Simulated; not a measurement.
Steps of a relaxation of CH₈B₂OSi with RKS PBE-D4/def2-SVP.

```sh
$ dft run in.yaml --threads 4 --pin off --events-out ev --progress --plain --max-ram 10444MiB
```

```yaml
crystal:
  periodic: [false, false, false]
  atoms:
    - {symbol: B, position_ang: [-1.719400, 0.855000, 0.785800]}
    - {symbol: B, position_ang: [-1.151700, -0.158900, -0.344200]}
    - {symbol: O, position_ang: [-1.909800, -0.423200, -1.593500]}
    - {symbol: Si, position_ang: [0.613200, -1.041000, -0.003500]}
    - {symbol: C, position_ang: [1.894800, 0.212200, 0.173200]}
    - {symbol: H, position_ang: [-2.796600, 1.457600, 0.565200]}
    - {symbol: H, position_ang: [-1.153300, 1.118300, 1.779600]}
    - {symbol: H, position_ang: [-1.495500, 0.261200, -2.231500]}
    - {symbol: H, position_ang: [0.862700, -1.923700, -1.084200]}
    - {symbol: H, position_ang: [0.433000, -1.839600, 1.259300]}
    - {symbol: H, position_ang: [2.847100, -0.294300, 0.401700]}
    - {symbol: H, position_ang: [1.675000, 0.895400, 1.061200]}
    - {symbol: H, position_ang: [1.921100, 0.846400, -0.754500]}
basis:
  gaussian: {orbitals: def2-SVP}
hamiltonian: {xc: pbe, dispersion: d4}
relax: {f_tol: 0.03, max_steps: 200}
```

Positions (Å) and forces (eV/Å) along the path, 12 of 39 steps:

```xyz
13
step=1 energy=-12426.5675 eV
B    -1.719    0.855    0.786   -2.376    1.772    0.516
B    -1.152   -0.159   -0.344   -0.486   -2.055   -3.172
O    -1.910   -0.423   -1.593    1.976    2.088    0.865
Si    0.613   -1.041   -0.004   -1.879   -0.424    0.586
C     1.895    0.212    0.173    0.866    1.996    0.872
H    -2.797    1.458    0.565    0.507   -0.214    0.306
H    -1.153    1.118    1.780    0.533    0.280    0.972
H    -1.496    0.261   -2.232   -0.845   -1.458    0.747
H     0.863   -1.924   -1.084    0.674   -1.296   -1.313
H     0.433   -1.840    1.259    0.085   -0.114    0.195
H     2.847   -0.294    0.402    0.397    0.221   -0.253
H     1.675    0.895    1.061    0.157   -0.491   -0.773
H     1.921    0.846   -0.754    0.389   -0.305    0.453
13
step=6 energy=-12428.0136 eV rejected
B    -1.878    0.964    0.895   -0.220   -0.094    0.069
B    -1.215   -0.018   -0.381   -0.237    0.797   -0.613
O    -1.782    0.191   -1.645    2.027   -2.564   -0.680
Si    0.534   -1.062   -0.086   -0.138   -0.195    0.043
C     1.932    0.219    0.164   -0.055   -0.104   -0.072
H    -3.066    1.317    0.870    0.361   -0.165    0.079
H    -1.222    1.314    1.877   -0.098    0.049   -0.247
H    -1.270   -0.499   -2.264   -1.516    2.075    1.270
H     0.950   -2.008   -1.215   -0.135    0.133    0.101
H     0.384   -1.907    1.163    0.113    0.013   -0.050
H     2.894   -0.272    0.419   -0.070   -0.037    0.043
H     1.663    0.918    0.977    0.015    0.071    0.087
H     2.096    0.809   -0.759   -0.047    0.021   -0.029
13
step=9 energy=-12428.2767 eV
B    -1.873    0.951    0.888   -0.332    0.121   -0.067
B    -1.176    0.026   -0.384   -0.160    0.147   -0.069
O    -1.689    0.188   -1.650    0.402   -0.410   -0.213
Si    0.512   -1.081   -0.052   -0.070   -0.035    0.084
C     1.905    0.201    0.161    0.035    0.046    0.043
H    -3.098    1.145    0.970    0.428   -0.234    0.071
H    -1.197    1.456    1.776   -0.024    0.047   -0.090
H    -1.218   -0.395   -2.295   -0.284    0.386    0.254
H     0.878   -2.003   -1.200   -0.052   -0.004   -0.012
H     0.409   -1.933    1.191    0.038   -0.007    0.000
H     2.866   -0.286    0.420    0.005   -0.004    0.000
H     1.650    0.921    0.966    0.017   -0.036   -0.024
H     2.051    0.776   -0.777   -0.002   -0.017    0.023
13
step=16 energy=-12428.5431 eV
B    -1.854    0.878    0.828   -0.190   -0.096    0.053
B    -1.267    0.208   -0.551   -0.122    0.035    0.032
O    -1.615    0.263   -1.868    0.048    0.027    0.026
Si    0.380   -0.930    0.039    0.065   -0.020   -0.030
C     1.926    0.164    0.204    0.008    0.012   -0.002
H    -2.660    0.276    1.540    0.183    0.090   -0.130
H    -1.337    1.865    1.331    0.034   -0.020    0.019
H    -1.052   -0.285   -2.447   -0.001   -0.029    0.026
H     0.588   -1.930   -1.086    0.007   -0.014    0.013
H     0.185   -1.727    1.305   -0.012    0.023   -0.015
H     2.833   -0.446    0.397   -0.030    0.007    0.000
H     1.800    0.877    1.043    0.010   -0.004   -0.006
H     2.095    0.752   -0.721    0.001   -0.011    0.016
13
step=20 energy=-12428.5606 eV
B    -1.767    0.750    0.815    0.225   -0.130   -0.076
B    -1.353    0.293   -0.678   -0.189    0.181    0.140
O    -1.593    0.347   -2.012    0.118   -0.066    0.203
Si    0.285   -0.834    0.115   -0.023   -0.037    0.038
C     1.873    0.205    0.193    0.063    0.047   -0.064
H    -2.428    0.017    1.542   -0.013    0.067   -0.125
H    -1.095    1.601    1.401   -0.099   -0.093   -0.138
H    -0.998   -0.216   -2.545   -0.018    0.025    0.006
H     0.440   -1.949   -0.913   -0.021    0.055    0.065
H     0.053   -1.505    1.448    0.036    0.026   -0.089
H     2.734   -0.436    0.478   -0.042    0.062   -0.013
H     1.762    1.006    0.954    0.016   -0.073   -0.065
H     2.109    0.685   -0.783   -0.053   -0.063    0.117
13
step=21 energy=-12428.5704 eV
B    -1.739    0.680    0.809    0.417   -0.191   -0.114
B    -1.391    0.339   -0.720   -0.327    0.289   -0.085
O    -1.542    0.394   -2.070    0.240   -0.145    0.571
Si    0.232   -0.788    0.187    0.051   -0.108    0.014
C     1.848    0.220    0.172    0.064    0.126   -0.105
H    -2.372   -0.098    1.518   -0.016    0.119   -0.205
H    -1.012    1.473    1.426   -0.222   -0.126   -0.248
H    -0.915   -0.169   -2.570   -0.084    0.071    0.076
H     0.321   -1.938   -0.822   -0.018    0.152    0.149
H     0.040   -1.424    1.544    0.061    0.026   -0.138
H     2.698   -0.433    0.473   -0.086    0.112   -0.028
H     1.769    1.062    0.900    0.035   -0.200   -0.169
H     2.084    0.649   -0.834   -0.116   -0.125    0.281
13
step=30 energy=-12428.9953 eV
B    -1.504    0.454    0.729    0.017    0.023    0.029
B    -1.500    0.576   -0.842    0.022   -0.023   -0.057
O    -1.371    0.513   -2.147    0.042   -0.003    0.034
Si    0.178   -0.759    0.568   -0.015    0.003   -0.027
C     1.761    0.205    0.134   -0.018    0.012    0.017
H    -2.418   -0.256    1.136    0.055    0.007   -0.001
H    -1.129    1.408    1.398   -0.028   -0.025   -0.028
H    -0.682   -0.088   -2.499   -0.054    0.010    0.034
H     0.034   -1.852   -0.482   -0.001   -0.003   -0.015
H     0.375   -1.482    1.879    0.001    0.009   -0.001
H     2.655   -0.451    0.131   -0.015   -0.012    0.005
H     1.929    1.014    0.875    0.002    0.002   -0.002
H     1.692    0.683   -0.866   -0.007   -0.001    0.011
13
step=31 energy=-12428.9962 eV
B    -1.505    0.468    0.732    0.006   -0.020    0.013
B    -1.491    0.581   -0.840    0.023   -0.013   -0.029
O    -1.338    0.509   -2.140    0.114   -0.182   -0.099
Si    0.173   -0.750    0.551    0.014    0.045    0.018
C     1.761    0.214    0.139   -0.026    0.003    0.003
H    -2.404   -0.255    1.147    0.008    0.027   -0.006
H    -1.133    1.422    1.399    0.007   -0.018   -0.005
H    -0.709   -0.171   -2.475   -0.146    0.185    0.108
H     0.026   -1.826   -0.519   -0.004    0.001   -0.008
H     0.363   -1.491    1.853   -0.001   -0.009   -0.011
H     2.646   -0.454    0.119    0.007    0.003    0.004
H     1.937    1.003    0.899    0.002   -0.013   -0.007
H     1.694    0.716   -0.850   -0.004   -0.008    0.018
13
step=32 energy=-12428.9986 eV
B    -1.490    0.475    0.726    0.006    0.015   -0.018
B    -1.500    0.572   -0.848   -0.004   -0.008    0.030
O    -1.378    0.480   -2.151   -0.006    0.000    0.003
Si    0.180   -0.749    0.546   -0.076   -0.033    0.016
C     1.765    0.216    0.156    0.054    0.002    0.021
H    -2.391   -0.236    1.154   -0.001    0.007   -0.002
H    -1.105    1.431    1.383   -0.005   -0.012   -0.012
H    -0.732   -0.179   -2.481    0.003   -0.007   -0.005
H     0.041   -1.812   -0.539   -0.003    0.005   -0.004
H     0.349   -1.511    1.838    0.013   -0.004   -0.006
H     2.652   -0.448    0.132    0.001    0.007   -0.005
H     1.935    0.997    0.924    0.005    0.009    0.003
H     1.694    0.727   -0.826    0.012    0.019   -0.019
13
step=35 energy=-12429.0019 eV
B    -1.467    0.516    0.712    0.010    0.008   -0.032
B    -1.536    0.543   -0.863   -0.005   -0.010   -0.083
O    -1.470    0.376   -2.165    0.003    0.015    0.124
Si    0.187   -0.730    0.508    0.010   -0.034    0.016
C     1.796    0.235    0.214    0.010    0.041   -0.011
H    -2.365   -0.170    1.187   -0.001   -0.005    0.002
H    -1.056    1.486    1.329   -0.002    0.004   -0.004
H    -0.840   -0.313   -2.465   -0.007   -0.005   -0.011
H     0.060   -1.721   -0.650    0.009    0.015    0.022
H     0.321   -1.587    1.746   -0.004    0.020   -0.036
H     2.672   -0.443    0.152   -0.010    0.011   -0.001
H     1.971    0.955    1.041   -0.015   -0.035   -0.029
H     1.748    0.820   -0.730    0.003   -0.027    0.043
13
step=37 energy=-12429.0030 eV
B    -1.445    0.532    0.697   -0.013    0.002   -0.010
B    -1.560    0.529   -0.876   -0.001   -0.009   -0.021
O    -1.540    0.333   -2.173    0.035   -0.021    0.040
Si    0.198   -0.726    0.489    0.003    0.015   -0.003
C     1.815    0.240    0.250   -0.010    0.004    0.004
H    -2.341   -0.138    1.200    0.014    0.007   -0.002
H    -1.026    1.516    1.286   -0.002   -0.008   -0.004
H    -0.920   -0.365   -2.477   -0.028    0.022    0.000
H     0.086   -1.687   -0.694    0.002    0.001    0.000
H     0.307   -1.618    1.703    0.000   -0.002   -0.003
H     2.690   -0.437    0.173    0.001   -0.003    0.003
H     1.977    0.925    1.107    0.002   -0.007   -0.011
H     1.779    0.861   -0.670   -0.002   -0.002    0.007
13
step=39 energy=-12429.0032 eV
B    -1.440    0.543    0.691   -0.010   -0.004   -0.002
B    -1.571    0.519   -0.879    0.005    0.000    0.006
O    -1.565    0.305   -2.173    0.026   -0.028   -0.011
Si    0.200   -0.718    0.479    0.025    0.001   -0.008
C     1.823    0.244    0.266   -0.019    0.009    0.010
H    -2.330   -0.122    1.212    0.008    0.006   -0.001
H    -1.014    1.533    1.264   -0.002   -0.002   -0.003
H    -0.951   -0.398   -2.476   -0.027    0.029    0.011
H     0.098   -1.661   -0.721   -0.006    0.001   -0.004
H     0.297   -1.635    1.674    0.000    0.003    0.004
H     2.694   -0.437    0.177   -0.001    0.000    0.000
H     1.986    0.908    1.139    0.002   -0.006   -0.011
H     1.792    0.886   -0.639   -0.001   -0.009    0.010
```

Run time 54 s (4 threads of an Intel Xeon Platinum 8259CL on a shared host); peak host memory 0.17 GiB.
